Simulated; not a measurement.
`C[SiH2]C(C)F` → `CCF` + `C[SiH]`  (silylene formation by 1,1-elimination)

Gas-phase electronic energies from the program, PBE0-D4/def2-TZVP geometries. CBS: MP2 limit from def2 TZ/QZ plus the TZ coupled-cluster correction, frozen cores. This one scheme is used for every species. Functionals use def2-TZVPP. B3LYP here is the variant with VWN-RPA as its local correlation; programs differ in this. HSE06 is defined as in plane-wave codes. Each species was taken in one conformer, which may not be the lowest.

```
             level  ΔE (eV)  difference from CCSD(T)/CBS
       LDA (SPW92)     2.49                         0.28
         revPBE-D4     2.19                        -0.02
           BLYP-D4     2.07                        -0.14
         r2SCAN-D4     2.39                         0.18
            B97M-V     2.15                        -0.06
           PBE0-D4     2.30                         0.09
          B3LYP-D4     2.16                        -0.05
        r2SCANh-D4     2.39                         0.18
        r2SCAN0-D4     2.40                         0.19
          HSE06-D4     2.29                         0.08
      CAM-B3LYP-D4     2.24                         0.03
           ωB97X-V     2.32                         0.11
           ωB97M-V     2.18                        -0.03
            B2PLYP     2.12                        -0.09
          PBE-QIDH     2.33                         0.12
               PBE     2.12                        -0.09
            revPBE     1.94                        -0.27
              BLYP     1.85                        -0.36
            r2SCAN     2.36                         0.15
              PBE0     2.20                        -0.01
             B3LYP     1.98                        -0.23
           r2SCANh     2.36                         0.15
           r2SCAN0     2.36                         0.15
             HSE06     2.20                        -0.01
             BHLYP     2.10                        -0.11
         CAM-B3LYP     2.14                        -0.07
RPA@PBE/def2-TZVPP     1.99                        -0.22
       HF/def2-SVP     1.91                        -0.30
      MP2/def2-SVP     2.23                         0.02
  CCSD(T)/def2-SVP     2.04                        -0.17
     HF/def2-TZVPP     1.94                        -0.27
    MP2/def2-TZVPP     2.32                         0.11
   CCSD/def2-TZVPP     2.09                        -0.12
CCSD(T)/def2-TZVPP     2.14                        -0.07
     HF/def2-QZVPP     1.94                        -0.27
    MP2/def2-QZVPP     2.35                         0.14
SCS-MP2/def2-QZVPP     2.24                         0.03
      HF/CBS(def2)     1.94                        -0.27
     MP2/CBS(def2)     2.38                         0.17
    CCSD/CBS(def2)     2.16                        -0.05
       CCSD(T)/CBS     2.21                            0
```

Largest T1 diagnostic among the species: 0.012.

At CCSD(T), def2-SVP lies −0.17 eV from the extrapolated value and def2-TZVPP −0.06 eV. From PBE to PBE0 (25 % exact exchange), in def2-TZVPP and without D4, ΔE moves by +0.09 eV.

CCSD(T)/CBS has its own doubt, a few kJ/mol and more with outer-core shells, so smaller differences from it don't rank the levels.

Wall-clock times of runs on species here (6 to 14 atoms): CCSD(T)/def2-SVP single point (3 runs), 0.5 to 8 s each on 2 to 4 threads; PBE-D4/def2-TZVPP single point (3 runs), 1.1 to 2.9 s each on 2 to 4 threads; B3LYP-D4/def2-TZVPP single point (3 runs), 1.7 to 6 s each on 2 to 4 threads; wB97X-V/def2-TZVPP single point (3 runs), 2.8 to 9 s each on 2 to 4 threads; CCSD(T)/def2-TZVPP single point (3 runs), 4.3 s to 5 min each on 2 to 4 threads; CCSD(T)/def2-QZVPP single point, 3.9 min on 2 threads. The processor was Arm Neoverse V2 (where recorded). Some hosts were shared with other jobs. The program was a development build.
